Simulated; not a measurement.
Results of a calculation; reference values are marked as such.
Correlation energies from several functionals, in hartree. Species: F7+ [He]; Fr [Rn] 7s1. Code: a radial shooting solver on a logarithmic mesh with Libxc functionals. Model: non-relativistic Kohn-Sham, exchange-only PBE, spin-polarised, spherical densities, point nucleus. Every spin shell is full or empty, so the densities are truly spherical. Functionals are evaluated on that one density, not self-consistently.

functional        F7+       Fr
PW92         -0.19581  -9.0754
PZ           -0.19558  -9.0861
PBEsol      -0.061525  -6.0012
LYP         -0.050403  -4.7023
P86         -0.076813  -6.0343
AM05         -0.17068  -8.5615
TPSS        -0.048546  -5.3617
Tao-Mo      -0.033051  -5.2463

Timing: of two timed runs behind this, the shorter took 0.1 s of wall time and the longer 0.44 s, on one thread (processor not recorded).
